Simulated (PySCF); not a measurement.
## Electron correlation in U⁵⁰⁺ (uranium, charge +50)

[Kr] 4d6, high-spin 5D determinant. Computed with PySCF 2.14 in an even-tempered Gaussian basis (17 s from 6.6 bohr⁻², ratio 2.5; 12 p from 8.6 bohr⁻², ratio 2.5; 8 d from 8.6 bohr⁻², ratio 2.5; 4 f from 39 bohr⁻², ratio 2.7; 3 g from 58 bohr⁻², ratio 2.7), with the non-relativistic Hamiltonian (point nucleus). Frozen: [Ar] 3d10; 14 electrons correlated; the 29 highest virtual orbitals of each spin left out.

MP2 pair energies summed by pair of shells (mhartree):

| pair | energy | share (%) |
| --- | --- | --- |
| 4p-4d | -136.42 | 46.7 |
| 4d-4d | -61.24 | 21.0 |
| 4p-4p | -54.59 | 18.7 |
| 4s-4p | -19.08 | 6.5 |
| 4s-4d | -18.60 | 6.4 |
| 4s-4s | -2.30 | 0.8 |

Total MP2 correlation energy: -292.22 mhartree.

At this charge a non-relativistic calculation is a model, useful for the Z dependence of the correlation energy.

Spin-orbit coupling is strong in this species, so the high-spin LS determinant is a model state.
